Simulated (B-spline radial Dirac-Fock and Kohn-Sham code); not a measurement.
## Total and shell-resolved photoionisation of Cf³⁺

System: the Cf³⁺ ion, configuration [Rn] 5f9.

Input of the calculation (task.json; shells as n, l, electrons):

```json
{"items": [{
  "Z": 98,
  "q": 3,
  "cfg": [[1, 0, 2], [2, 0, 2], [2, 1, 6], [3, 0, 2], [3, 1, 6], [3, 2, 10], [4, 0, 2], [4, 1, 6], [4, 2, 10], [4, 3, 14], [5, 0, 2], [5, 1, 6], [5, 2, 10], [5, 3, 9], [6, 0, 2], [6, 1, 6]],
  "A": 251,
  "rrms": 5.8435,
  "do": ["binding", "quiet", "photo"],
  "hv": [39.8, 68.2, 81.9, 112.0, 130.0, 133.0, 313.0, 562.0, 574.0, 753.0, 1020.0, 1900.0, 1990.0, 2530.0, 4680.0, 9700.0, 13000.0, 13900.0, 16500.0, 25100.0, 43100.0, 43500.0, 45400.0, 86000.0]
}]}
```

Launch: `python xray_run.py task.json out`

Calculated with a radial finite-basis atomic code, using the independent-particle Dirac-Slater model, thresholds from Dirac-Fock.

Computed thresholds (eV): K 134971.8, L1 26056.3, L2 25144.5, L3 19942.4, M1 6805.4, M2 6391.3, M3 5163.1, M4 4523.0, M5 4286.2, N1 1857.9, N2 1666.9, N3 1333.8, N4 1032.9, N5 973.1, N6 575.1, N7 559.3, O1 458.4, O2 379.0, O3 295.8, O4 177.2, O5 164.6, O6 38.43, O7 36.66, P1 93.90, P2 67.77, P3 53.18.

```tsv
photon energy (eV)	total (b)	K (%)	L (%)	M (%)	N (%)	O (%)	P (%)
68.2	1.959e+07	–	–	–	–	95.4	4.6
81.9	1.934e+07	–	–	–	–	92.6	7.4
112	1.058e+07	–	–	–	–	93.4	6.6
130	6.247e+06	–	–	–	–	92.2	7.8
133	5.670e+06	–	–	–	–	91.9	8.1
313	802700	–	–	–	–	88.6	11.4
562	854200	–	–	–	8.7	86.5	4.9
574	896700	–	–	–	14.3	81.2	4.5
753	4.223e+06	–	–	–	85.8	13.5	0.7
1020	3.019e+06	–	–	–	86.4	12.9	0.6
1900	1.075e+06	–	–	–	86.3	13.0	0.7
1990	974800	–	–	–	86.1	13.2	0.7
2530	579300	–	–	–	85.1	14.0	0.8
4680	454400	–	–	68.9	25.7	5.0	0.4
9700	94490	–	–	74.6	20.4	4.5	0.5
13000	45040	–	–	74.4	20.3	4.7	0.5
13900	37970	–	–	74.4	20.3	4.7	0.6
16500	24490	–	–	74.3	20.3	4.8	0.6
25100	18810	–	56.0	32.6	8.9	2.2	0.3
43100	7798	–	74.3	19.0	5.2	1.3	0.2
43500	7614	–	74.3	19.0	5.2	1.3	0.2
45400	6814	–	74.4	18.9	5.2	1.3	0.2
86000	1265	–	74.8	18.5	5.1	1.3	0.2
```

Run: 13 s of CPU time on 1 thread of Neoverse-N1 (shared host), peak memory 0.49 GiB.
